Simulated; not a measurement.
The numbers below are computed, except where a source is named.
The curium anion Cm- inside a hard spherical wall (all orbitals vanish at R), configuration held at [Rn] 5f7 6d2 7s2 and not refilled when levels cross. Level of theory: scalar-relativistic Kohn-Sham, LDA (Slater exchange, Perdew-Wang correlation), spin-polarised, spherical densities, point nucleus; open shells are filled with parallel spins first (spin-orbit coupling, left out, can overturn this in heavy ions) (a radial shooting solver on a logarithmic mesh with Libxc functionals). Eigenvalues in eV for spin up, with the zero of energy where the potential of the charges vanishes at infinity; a dash marks a level that is unbound or too diffuse for the functional's potential to be trusted. A positive occupied level is held by the wall or, in an anion where self-interaction has pushed it up, behind a barrier. The pressure on the wall is -dE/dV.

R (bohr) = 20: E (hartree) -31210.6380; kinetic (hartree) 37484.292; e(6p) -22.153; e(5f) -3.243; e(7s) -0.836; e(7p, empty) 1.622; e(6d) 1.732; e(7d, empty) 2.319; pressure (GPa) 0.00251
R (bohr) = 6: E (hartree) -31210.4121; kinetic (hartree) 37485.161; e(6p) -16.538; e(5f) 2.487; e(7s) 4.118; e(7p, empty) 9.645; e(6d) 6.919; e(7d, empty) 19.956; pressure (GPa) 11.4
R (bohr) = 4: E (hartree) -31209.2062; kinetic (hartree) 37489.759; e(6p) -8.485; e(5f) 11.434; e(7s) 18.343; e(7p, empty) 31.441; e(6d) 17.010; e(7d, empty) 53.969; pressure (GPa) 239
R (bohr) = 3.5: E (hartree) -31207.9900; kinetic (hartree) 37494.568; e(6p) -3.376; e(5f) 17.242; e(7s) 30.066; e(7p, empty) 47.996; e(6d) 24.108; e(7d, empty) 76.645; pressure (GPa) 670
R (bohr) = 2.5: E (hartree) -31197.9935; kinetic (hartree) 37532.114; e(6p) 25.980; e(5f) 46.784; e(7s) 104.49; e(7p, empty) 142.09; e(6d) 65.494; e(7d, empty) 192.97; pressure (GPa) 8670
R (bohr) = 1.5: E (hartree) -31092.2469; kinetic (hartree) 37876.198; e(6p) 249.39; e(5f) 192.37; e(7s) 592.32; e(7p, empty) 693.59; e(6d) 347.59; e(7d, empty) 798.43; pressure (GPa) 342000

Run times: 6 timed runs behind this took 0.32 to 0.47 s of wall time each (median 0.34 s), on one thread (processor not recorded).
